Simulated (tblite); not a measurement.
A geometry optimisation, step by step.

Species: triethyl borate, C₆H₁₅BO₃.
Atom-mapped SMILES: `[CH3:1][CH2:2][O:3][B:4]([O:5][CH2:6][CH3:7])[O:8][CH2:9][CH3:10]` (hydrogens: H11, H12, H13 on C1; H14, H15 on C2; H16, H17 on C6; H18, H19, H20 on C7; H21, H22 on C9; H23, H24, H25 on C10)

Computed with GFN2-xTB (tblite), gas phase: L-BFGS steps from a force-field or distance-geometry start until the largest atomic force falls under 0.01 eV/Å. 8 of its 148 geometries are shown.

Step 0: E = -924.3238 eV, largest atomic force 3.680 eV/Å
```
atom  x, y, z in Å  |  force x, y, z in eV/Å
C1      3.537    0.151   -0.198    0.145   0.536   0.484
C2      2.024    0.024   -0.505    2.180  -1.818   0.148
O3      1.400    0.380    0.659   -3.628   0.344   0.397
B4     -0.045    0.358    0.654   -0.514   0.738   2.585
O5     -0.914   -0.766    0.924    1.510   3.304  -0.588
C6     -0.498   -1.998    0.509    1.611  -1.243  -0.965
C7     -1.443   -3.121    0.798   -1.140  -1.601   0.080
O8     -0.684    1.688    0.749    1.643  -2.103  -0.002
C9     -1.437    1.797   -0.417   -1.324  -0.848  -0.546
C10    -2.185    3.114   -0.506   -0.243   0.391   0.086
H11     3.678    0.615    0.820   -0.235  -0.297  -1.149
H12     3.973    0.801   -0.970    0.314  -0.532   0.499
H13     3.966   -0.850   -0.138    0.318   0.378  -0.297
H14     1.861   -1.085   -0.644   -0.259   0.868  -0.716
H15     1.820    0.630   -1.386   -0.623  -0.078   0.011
H16    -0.379   -1.961   -0.586    0.237  -0.016  -0.088
H17     0.499   -2.300    0.921   -0.358   0.597  -0.030
H18    -1.932   -3.480   -0.153    0.439   0.246   1.063
H19    -2.254   -2.821    1.485    0.554  -0.148  -0.247
H20    -0.854   -3.967    1.243   -0.894   0.633  -0.369
H21    -2.169    0.946   -0.385    0.055   0.507  -0.223
H22    -0.821    1.607   -1.308    0.071   0.272  -0.092
H23    -1.654    3.854   -1.128   -0.215  -0.311   0.470
H24    -2.331    3.494    0.519    0.122  -0.066  -0.567
H25    -3.167    2.916   -0.948    0.233   0.249   0.055
```

Step 21: E = -925.8707 eV, largest atomic force 0.524 eV/Å
```
atom  x, y, z in Å  |  force x, y, z in eV/Å
C1      3.561    0.144   -0.085    0.190   0.029  -0.135
C2      2.078   -0.060   -0.348    0.176   0.054  -0.156
O3      1.314    0.103    0.838   -0.166   0.098  -0.297
B4     -0.029    0.277    0.459   -0.230  -0.177  -0.055
O5     -0.792   -0.803    0.130    0.336  -0.377  -0.065
C6     -0.293   -2.128    0.318    0.058  -0.023  -0.034
C7     -1.431   -2.982    0.853   -0.093   0.144   0.036
O8     -0.543    1.510    0.275    0.138   0.256  -0.073
C9     -1.691    1.733   -0.542    0.191  -0.147   0.072
C10    -2.232    3.147   -0.368    0.100  -0.085  -0.034
H11     3.732    0.727    0.817   -0.090  -0.182  -0.043
H12     3.980    0.681   -0.927    0.200   0.108  -0.063
H13     4.050   -0.821   -0.036    0.200   0.000   0.338
H14     1.940   -1.058   -0.805   -0.192   0.150   0.243
H15     1.748    0.671   -1.094   -0.111   0.111  -0.023
H16     0.118   -2.513   -0.642   -0.332   0.193   0.356
H17     0.518   -2.125    1.058    0.008   0.161  -0.128
H18    -2.134   -3.210    0.050    0.027  -0.077   0.231
H19    -1.933   -2.378    1.616   -0.030  -0.302  -0.131
H20    -1.042   -3.891    1.311   -0.146   0.048  -0.177
H21    -2.460    1.001   -0.294   -0.093  -0.120   0.074
H22    -1.372    1.549   -1.581   -0.192   0.137   0.081
H23    -1.506    3.873   -0.732   -0.121  -0.039   0.046
H24    -2.433    3.354    0.684    0.010  -0.078  -0.182
H25    -3.158    3.224   -0.943    0.163   0.116   0.119
```

Step 42: E = -926.1919 eV, largest atomic force 0.233 eV/Å
```
atom  x, y, z in Å  |  force x, y, z in eV/Å
C1      3.713    0.197    0.048   -0.073   0.022   0.040
C2      2.331    0.074   -0.583   -0.117   0.068   0.010
O3      1.324    0.163    0.409   -0.021  -0.196   0.006
B4     -0.026    0.234    0.082    0.124  -0.023  -0.101
O5     -0.838   -0.855    0.125   -0.193  -0.029   0.044
C6     -0.399   -2.171    0.405    0.034   0.147  -0.062
C7     -1.548   -3.003    0.949    0.043   0.025  -0.062
O8     -0.543    1.431   -0.274    0.120  -0.031   0.009
C9     -1.900    1.666   -0.612    0.048  -0.054   0.014
C10    -2.224    3.116   -0.261    0.036  -0.106   0.042
H11     3.690    0.938    0.836   -0.065   0.183   0.038
H12     4.415    0.509   -0.713    0.178  -0.004  -0.084
H13     4.052   -0.731    0.488   -0.055  -0.201   0.009
H14     2.234   -0.883   -1.125    0.030   0.086   0.052
H15     2.193    0.887   -1.306   -0.045   0.053  -0.052
H16    -0.028   -2.606   -0.534    0.013  -0.044   0.047
H17     0.420   -2.151    1.129    0.093   0.082  -0.003
H18    -2.346   -3.070    0.218   -0.082   0.031  -0.043
H19    -1.940   -2.564    1.860    0.000   0.027   0.024
H20    -1.172   -3.995    1.155   -0.036  -0.209   0.096
H21    -2.547    0.961   -0.080    0.002   0.025   0.016
H22    -2.017    1.480   -1.689    0.018   0.084   0.025
H23    -1.357    3.718   -0.522   -0.078   0.076  -0.004
H24    -2.406    3.209    0.807    0.037   0.048  -0.062
H25    -3.092    3.474   -0.806   -0.013  -0.059   0.004
```

Step 63: E = -926.4527 eV, largest atomic force 0.172 eV/Å
```
atom  x, y, z in Å  |  force x, y, z in eV/Å
C1      3.594    0.269    0.154    0.077   0.026   0.032
C2      2.410    0.192   -0.809    0.140   0.042  -0.025
O3      1.282   -0.377   -0.189   -0.029   0.098   0.011
B4      0.012    0.094   -0.111   -0.035  -0.025  -0.022
O5     -0.914   -0.812    0.346    0.002   0.054  -0.034
C6     -0.488   -2.148    0.521    0.010  -0.051   0.009
C7     -1.626   -3.020    1.014   -0.051  -0.057   0.051
O8     -0.384    1.348   -0.486    0.011  -0.014   0.022
C9     -1.772    1.633   -0.624   -0.038   0.025   0.017
C10    -2.132    3.058   -0.218    0.049   0.063  -0.002
H11     3.553    1.177    0.748    0.008  -0.013   0.027
H12     4.526    0.243   -0.407   -0.032   0.150   0.002
H13     3.598   -0.584    0.827   -0.132  -0.039  -0.033
H14     2.678   -0.470   -1.640   -0.046  -0.083  -0.087
H15     2.178    1.177   -1.220   -0.064   0.106   0.020
H16    -0.116   -2.521   -0.440    0.010  -0.055  -0.041
H17     0.350   -2.180    1.225    0.006   0.033   0.073
H18    -2.466   -2.990    0.324    0.048  -0.025  -0.046
H19    -1.980   -2.689    1.986    0.050   0.017   0.022
H20    -1.247   -4.036    1.092   -0.160  -0.050   0.039
H21    -2.344    0.925   -0.017   -0.030  -0.043  -0.084
H22    -2.028    1.488   -1.683    0.018  -0.039   0.039
H23    -1.428    3.771   -0.633    0.135  -0.017  -0.035
H24    -2.148    3.176    0.863    0.066  -0.045  -0.033
H25    -3.118    3.299   -0.612   -0.014  -0.061   0.077
```

Step 84: E = -926.5772 eV, largest atomic force 0.121 eV/Å
```
atom  x, y, z in Å  |  force x, y, z in eV/Å
C1      3.500    0.404    0.178   -0.037  -0.031  -0.012
C2      2.380    0.384   -0.860   -0.050  -0.026  -0.052
O3      1.325   -0.445   -0.406    0.062  -0.013   0.039
B4      0.024   -0.070   -0.306    0.009   0.037   0.070
O5     -0.879   -0.977    0.163   -0.081  -0.052   0.011
C6     -0.495   -2.276    0.574    0.000  -0.028   0.018
C7     -1.726   -3.008    1.090    0.002  -0.003  -0.021
O8     -0.380    1.184   -0.649    0.043   0.008  -0.053
C9     -1.744    1.560   -0.692   -0.010  -0.076  -0.055
C10    -1.919    2.981   -0.179    0.052  -0.006  -0.017
H11     3.340    1.188    0.913    0.014  -0.012   0.000
H12     4.461    0.544   -0.307    0.015   0.117   0.028
H13     3.509   -0.553    0.691    0.037  -0.039   0.016
H14     2.748   -0.058   -1.794   -0.015  -0.001  -0.003
H15     2.004    1.390   -1.070    0.017  -0.018   0.007
H16    -0.060   -2.819   -0.274    0.007   0.068  -0.041
H17     0.271   -2.203    1.354    0.027   0.008  -0.010
H18    -2.527   -2.897    0.366   -0.056  -0.042  -0.005
H19    -2.050   -2.585    2.036   -0.020  -0.006  -0.005
H20    -1.507   -4.065    1.221    0.008   0.043   0.036
H21    -2.350    0.855   -0.117    0.021  -0.033   0.083
H22    -2.063    1.503   -1.740   -0.030   0.023  -0.042
H23    -1.258    3.640   -0.732    0.011   0.108  -0.052
H24    -1.667    3.054    0.873    0.010  -0.067   0.062
H25    -2.948    3.293   -0.322   -0.035   0.041   0.001
```

Step 105: E = -926.6344 eV, largest atomic force 0.052 eV/Å
```
atom  x, y, z in Å  |  force x, y, z in eV/Å
C1      3.501    0.484    0.161    0.003   0.003   0.001
C2      2.332    0.412   -0.812   -0.015  -0.006  -0.011
O3      1.330   -0.455   -0.310   -0.021   0.018  -0.009
B4      0.011   -0.116   -0.302   -0.016  -0.048  -0.013
O5     -0.912   -1.002    0.174   -0.006  -0.005  -0.026
C6     -0.549   -2.307    0.586    0.014   0.026   0.015
C7     -1.786   -3.027    1.106    0.019   0.009  -0.008
O8     -0.385    1.095   -0.783    0.016  -0.026   0.022
C9     -1.730    1.533   -0.758    0.013   0.026   0.008
C10    -1.784    2.944   -0.188   -0.011   0.041   0.015
H11     3.202    0.975    1.083   -0.034  -0.005   0.023
H12     4.315    1.045   -0.289    0.022   0.011  -0.005
H13     3.846   -0.518    0.399    0.007  -0.012  -0.012
H14     2.666    0.003   -1.772    0.027  -0.015  -0.021
H15     1.909    1.407   -0.986    0.009  -0.017   0.011
H16    -0.116   -2.845   -0.266   -0.021   0.003   0.008
H17     0.218   -2.244    1.365    0.017   0.010   0.015
H18    -2.554   -3.048    0.338    0.006  -0.006  -0.006
H19    -2.182   -2.508    1.975    0.006  -0.010  -0.008
H20    -1.527   -4.046    1.383   -0.011   0.017   0.008
H21    -2.337    0.846   -0.160    0.019   0.005  -0.007
H22    -2.101    1.528   -1.790   -0.009  -0.013  -0.011
H23    -1.181    3.612   -0.798   -0.002  -0.001   0.004
H24    -1.389    2.951    0.824   -0.002  -0.002   0.017
H25    -2.808    3.304   -0.172   -0.029  -0.004  -0.010
```

Step 126: E = -926.6415 eV, largest atomic force 0.023 eV/Å
```
atom  x, y, z in Å  |  force x, y, z in eV/Å
C1      3.483    0.455    0.166   -0.003  -0.005   0.000
C2      2.349    0.377   -0.849   -0.007   0.000   0.015
O3      1.326   -0.479   -0.371    0.018  -0.004  -0.013
B4      0.017   -0.110   -0.320    0.000   0.001  -0.003
O5     -0.908   -0.995    0.156   -0.012  -0.002   0.010
C6     -0.535   -2.290    0.590   -0.003   0.004  -0.002
C7     -1.769   -3.015    1.111   -0.002   0.006  -0.010
O8     -0.368    1.125   -0.746   -0.009  -0.003  -0.004
C9     -1.719    1.550   -0.740    0.010  -0.002   0.005
C10    -1.818    2.963   -0.177    0.001   0.004   0.004
H11     3.124    0.883    1.099    0.003  -0.006  -0.021
H12     4.284    1.076   -0.227   -0.008   0.003   0.012
H13     3.870   -0.541    0.366   -0.004   0.005   0.008
H14     2.719   -0.044   -1.792   -0.019   0.001   0.012
H15     1.935    1.371   -1.043    0.009   0.003  -0.010
H16    -0.092   -2.835   -0.253   -0.003  -0.010   0.010
H17     0.227   -2.207    1.373   -0.002   0.004  -0.002
H18    -2.521   -3.076    0.329   -0.001   0.005  -0.002
H19    -2.191   -2.477    1.956    0.007   0.008  -0.009
H20    -1.503   -4.020    1.427    0.018   0.008  -0.001
H21    -2.324    0.855   -0.149    0.001  -0.004  -0.010
H22    -2.075    1.536   -1.778   -0.009  -0.013   0.012
H23    -1.209    3.640   -0.769    0.006   0.012   0.004
H24    -1.464    2.985    0.850    0.016  -0.014   0.008
H25    -2.851    3.297   -0.201   -0.008   0.001  -0.012
```

Step 147: E = -926.6425 eV, largest atomic force 0.009 eV/Å
```
atom  x, y, z in Å  |  force x, y, z in eV/Å
C1      3.466    0.456    0.174    0.005   0.002   0.003
C2      2.349    0.378   -0.860    0.002   0.001   0.001
O3      1.325   -0.487   -0.402    0.000  -0.001   0.005
B4      0.016   -0.117   -0.348    0.003  -0.004   0.003
O5     -0.908   -0.997    0.137    0.007  -0.003  -0.004
C6     -0.532   -2.284    0.590   -0.001   0.004  -0.001
C7     -1.767   -3.002    1.115    0.003   0.001   0.001
O8     -0.372    1.116   -0.778   -0.005  -0.001   0.004
C9     -1.721    1.543   -0.742   -0.004   0.003  -0.004
C10    -1.802    2.951   -0.166    0.001   0.001  -0.001
H11     3.084    0.862    1.107   -0.007   0.002   0.001
H12     4.263    1.097   -0.192   -0.002   0.001  -0.006
H13     3.865   -0.536    0.365   -0.004  -0.004   0.004
H14     2.734   -0.037   -1.799    0.002  -0.002  -0.004
H15     1.934    1.371   -1.056    0.001   0.000  -0.004
H16    -0.084   -2.841   -0.241   -0.003   0.002   0.008
H17     0.225   -2.187    1.376   -0.001  -0.002  -0.004
H18    -2.514   -3.076    0.328    0.001  -0.008   0.005
H19    -2.195   -2.450    1.946    0.002  -0.001  -0.004
H20    -1.499   -4.001    1.449   -0.002   0.001  -0.002
H21    -2.315    0.845   -0.145    0.002   0.003  -0.002
H22    -2.099    1.534   -1.772   -0.002   0.008   0.000
H23    -1.188    3.628   -0.754    0.001   0.003   0.002
H24    -1.442    2.958    0.860    0.000  -0.002  -0.004
H25    -2.832    3.298   -0.185    0.001  -0.002   0.004
```

Problem. Summarise the path.

Solution. The energy falls by 223.72 kJ/mol from step 0 to step 147; nine tenths of that is first reached at step 58. It falls at every step. The largest force goes from 3.680 to 0.009 eV/Å. Among the bonds B4–O8 changes most, from 1.479 to 1.362 Å; the atoms move by 0.910 Å rms after alignment.

Problem. Follow the three bonds and two angles with the largest change from start to end.

Solution. 
| step | E above end (kJ/mol) | largest force (eV/Å) | B4–O8 (Å) | O3–B4 (Å) | B4–O5 (Å) | B4–O8–C9 (°) | O3–B4–O5 (°) |
| --- | --- | --- | --- | --- | --- | --- | --- |
| 0 | 223.72 | 3.680 | 1.479 | 1.445 | 1.446 | 104.5 | 127.8 |
| 6 | 124.69 | 0.394 | 1.399 | 1.372 | 1.364 | 110.9 | 125.6 |
| 13 | 108.45 | 0.438 | 1.382 | 1.387 | 1.352 | 115.2 | 122.2 |
| 19 | 81.31 | 0.612 | 1.349 | 1.413 | 1.353 | 119.1 | 120.5 |
| 26 | 65.35 | 0.253 | 1.349 | 1.407 | 1.360 | 120.6 | 120.2 |
| 32 | 59.28 | 0.322 | 1.348 | 1.405 | 1.363 | 121.9 | 122.8 |
| 38 | 48.94 | 0.315 | 1.347 | 1.392 | 1.363 | 123.9 | 122.4 |
| 45 | 40.76 | 0.184 | 1.351 | 1.384 | 1.363 | 124.9 | 121.1 |
| 51 | 34.86 | 0.334 | 1.361 | 1.377 | 1.378 | 123.5 | 118.1 |
| 58 | 21.88 | 0.267 | 1.367 | 1.361 | 1.381 | 119.8 | 114.9 |
| 64 | 17.55 | 0.198 | 1.365 | 1.356 | 1.374 | 119.1 | 115.1 |
| 70 | 13.41 | 0.169 | 1.365 | 1.354 | 1.371 | 119.4 | 116.4 |
| 77 | 8.72 | 0.131 | 1.364 | 1.356 | 1.366 | 121.4 | 117.8 |
| 83 | 6.63 | 0.131 | 1.362 | 1.357 | 1.364 | 122.4 | 118.3 |
| 89 | 3.50 | 0.196 | 1.362 | 1.362 | 1.364 | 123.3 | 119.3 |
| 96 | 1.32 | 0.096 | 1.362 | 1.361 | 1.365 | 122.6 | 119.1 |
| 102 | 0.89 | 0.043 | 1.361 | 1.361 | 1.363 | 123.1 | 119.7 |
| 109 | 0.58 | 0.041 | 1.362 | 1.363 | 1.364 | 123.2 | 120.0 |
| 115 | 0.33 | 0.040 | 1.362 | 1.363 | 1.365 | 122.8 | 119.6 |
| 121 | 0.21 | 0.027 | 1.362 | 1.362 | 1.365 | 122.7 | 119.4 |
| 128 | 0.08 | 0.019 | 1.362 | 1.361 | 1.365 | 122.7 | 119.4 |
| 134 | 0.05 | 0.018 | 1.362 | 1.361 | 1.364 | 122.8 | 119.3 |
| 141 | 0.01 | 0.010 | 1.362 | 1.361 | 1.364 | 122.7 | 119.3 |
| 147 | 0.00 | 0.009 | 1.362 | 1.361 | 1.365 | 122.4 | 119.3 |

The cost below is that of the whole relaxation. Time: 1.1 s wall. Hardware: one thread, AMD EPYC 9R45 (x86_64), no GPU (shared host).
